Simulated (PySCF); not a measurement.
Work out the structure from these simulated measurements.

Formula: C8H7O; charge +1.

| Quantity | Value |
| --- | --- |
| NMR, other nuclei | isotropic shieldings of nuclei other than C and H, by class: -17 (1 O) ppm [GIAO PBE0/pcSseg-1] |
| Polarisability | 85.8 au [CAM-B3LYP/def2-SVPD] |
| UV, first state | lowest singlet excitation: 4.22 eV (294 nm, f = 0.025) [TDDFT CAM-B3LYP/def2-SVPD] |
| 13C NMR | chemical shifts (computed TMS as zero) by class: 192.7 (1 C), 171.3 (1 C), 167.4 (1 C), 135.6 (1 C), 132.4 (1 C), 92.1 (1 C), 71.8 (1 C), 29.9 (1 C) ppm [GIAO PBE0/pcSseg-1] |
| 1H NMR | chemical shifts (computed TMS as zero) by class: 9.49 (1 H), 9.42 (1 H), 9.38 (1 H), 8.56 (1 H), 4.70 (2 H), 2.73 (1 H) ppm [GIAO PBE0/pcSseg-1] |
| UV, strongest line | among the 8 lowest singlet transitions: S3 at 5.10 eV (243 nm, f = 0.196) [TDDFT CAM-B3LYP/def2-SVPD] |
| Triplet | lowest triplet excitation (Tamm–Dancoff): 3.37 eV [TDA CAM-B3LYP/def2-SVPD] |
| Rotational structure | rotational constants A, B, C: 4.442, 1.088, 0.880 GHz [GFN2-xTB] |

Gas-phase values; electronic properties from PySCF, density fitting. Levels stand in brackets. NMR shifts are as computed; neighbouring signals can stand in another order in a measured spectrum. Isolated species at its GFN2-xTB geometry (one conformer only). Each NMR value is the plain mean over a class of atoms that symmetry, rotation or inversion makes alike.

Problem. Give a SMILES that accounts for the data.

Solution. Numbering: `[CH:1]#[C:2][CH2:3][c:4]1[cH:5][cH:6][cH:7][cH:8][o+:9]1`. 8 carbons fall into 8 classes; from least to most shielded: substituted aromatic carbon [C4] (192.7 ppm), aromatic CH next to a ring oxygen [C8] (171.3 ppm), aromatic CH carbon [C6] (167.4 ppm), aromatic CH carbon [C5] (135.6 ppm), aromatic CH carbon [C7] (132.4 ppm), terminal alkyne carbon [C1] (92.1 ppm), alkyne carbon [C2] (71.8 ppm), benzylic-type carbon [C3] (29.9 ppm). Hydrogen classes from least to most shielded: 1 H on an aromatic CH carbon, C6 (9.49 ppm), 1 H on an aromatic CH next to a ring oxygen, C8 (9.42 ppm), 1 H on an aromatic CH carbon, C5 (9.38 ppm), 1 H on an aromatic CH carbon, C7 (8.56 ppm), 2 H on a benzylic-type carbon, C3 (4.70 ppm), 1 H on a terminal alkyne carbon, C1 (2.73 ppm). The other shieldings belong to: -17 ppm, ring oxygen [O9]. S1 is mainly HOMO→LUMO (weight 0.97); the largest Löwdin shares of the orbital it empties are 0.41 on the terminal alkyne carbon, 0.40 on the alkyne carbon and 0.08 on the benzylic-type carbon, of the orbital it fills 0.26 on an aromatic CH carbon, 0.17 on the substituted aromatic carbon, 0.17 on the ring oxygen and 0.15 on the aromatic CH next to a ring oxygen. By its constants the optimised geometry is an asymmetric top. Structure: `C#CCC1=CC=CC=[O+]1`. Computed isomers that give other values at the same levels: `Cc1cccc(C#[O+])c1` (rotational constant A: 3.301 GHz; this holds for the one conformer computed); `C[c+]1cc1-c1ccco1` (13C chemical shifts (computed TMS as zero) by class: 173.1 (1 C), 171.5 (1 C), 153.9 (1 C), 153.8 (1 C), 150.2 (1 C), 142.0 (1 C), 128.7 (1 C), 14.1 (1 C) ppm). The assignments are read from this structure; whether some other isomer fits the data as well wasn't checked.

Shape of the structure used: `[CH:1]#[C:2][CH2:3][c:4]1[cH:5][cH:6][cH:7][cH:8][o+:9]1`: C2–C3–C4–C5 -7°.

Time and hardware: 4 timed runs behind this (inputs of 16 atoms) needed 26 to 85 s of wall time each, on one thread of Arm Neoverse V1 or Intel Xeon Platinum 8375C (where recorded). For example: PBE0/pcSseg-1 NMR shielding (2 runs), 26 to 37 s each; TDDFT CAM-B3LYP/def2-SVPD, 64 s. Each time covers all that its run computed. Some hosts were shared, so the times are rough.
